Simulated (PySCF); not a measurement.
# Bonding in `C#C[C@@]12CC[C@@H](C=C1C(F)(F)F)C2`

C₁₀H₉F₃.
Atom-mapped SMILES: `[CH:1]#[C:2][C@@:3]12[CH2:4][CH2:5][C@@H:6]([CH:7]=[C:8]1[C:9]([F:10])([F:11])[F:12])[CH2:13]2` (hydrogens: H14 on C1; H15, H16 on C4; H17, H18 on C5; H19 on C6; H20 on C7; H21, H22 on C13)

Structure used (PBE0-D3(BJ)/def2-SVP), in Å, numbered top down from 1:
```xyz
22
C10H9F3 angstrom
C      1.305    2.962   -0.452
C      0.732    1.911   -0.267
C      0.026    0.660   -0.068
C     -0.671    0.085   -1.349
C     -1.681   -0.931   -0.773
C     -1.448   -0.831    0.763
C     -0.069   -1.396    0.995
C      0.812   -0.513    0.508
C      2.278   -0.715    0.339
F      2.661   -1.916    0.782
F      2.992    0.200    1.000
F      2.629   -0.630   -0.952
C     -1.168    0.668    0.914
H      1.825    3.888   -0.609
H     -1.171    0.904   -1.887
H      0.072   -0.357   -2.026
H     -2.717   -0.649   -1.016
H     -1.522   -1.953   -1.145
H     -2.253   -1.256    1.375
H      0.160   -2.395    1.368
H     -1.990    1.314    0.568
H     -0.864    0.957    1.930
```

Bond orders from the PBE0/pcSseg-1 density (PySCF). Geometry: PBE0-D3(BJ)/def2-SVP; no solvent, vibrations or thermal averaging.

**Question.** Where do the orders between heavy atoms depart from those drawn in the SMILES?

**Answer.** The largest departure is 0.617, at C1–C2 (drawn triple, 2.383). Drawn double or triple, more than 0.30 short of the drawn order: C1–C2 (2.383).

**Question.** Give the Mayer order of every bond between heavy atoms, beside its length.

**Answer.** 
```
  bond  drawn as  length (Å)  Mayer order
 C1–C2    triple       1.210        2.383
 C2–C3    single       1.451        1.044
 C3–C4    single       1.568        0.982
 C4–C5    single       1.544        1.012
 C5–C6    single       1.557        0.960
 C6–C7    single       1.508        0.991
 C7–C8    double       1.339        1.801
 C8–C9    single       1.489        1.011
C9–F10    single       1.336        0.994
C9–F11    single       1.335        0.992
C9–F12    single       1.341        0.989
C6–C13    single       1.532        0.953
 C8–C3    single       1.526        0.895
C13–C3    single       1.546        0.957
```

By pair of heavy elements: C–C: lowest C8–C3 (0.895, 1.526 Å), highest C1–C2 (2.383, 1.210 Å); in 10 of the 55 pairs the longer bond (by over 0.003 Å) has the higher order (by 0.02 or more). C–F: all 3 within 0.02 of one another (0.989 to 0.994).

**Question.** And the bonds to hydrogen?

**Answer.** C–H: 0.94 to 1.16 (9 bonds).

**Question.** Sum the orders of all bonds at each heavy atom with more than one neighbour and set the sums beside the valence in the SMILES.

**Answer.** C1 3.547 (drawn 4), C2 3.427 (drawn 4), C3 3.878 (drawn 4), C4 3.890 (drawn 4), C5 3.861 (drawn 4), C6 3.887 (drawn 4), C7 3.784 (drawn 4), C8 3.707 (drawn 4), C9 3.986 (drawn 4), C13 3.813 (drawn 4). Orders between atoms that aren't bonded are not in these sums.

For a closed shell the Mayer order of atoms A and B is Σ (PS)μν (PS)νμ over the basis functions μ on A and ν on B, with P the density and S the overlap matrix.

The PBE0/pcSseg-1 NMR shielding run behind this (22 atoms in its input) took 26 s (wall time) on 2 threads of AMD EPYC 9R45, with a peak memory of 2 GiB. The host was shared with other jobs.
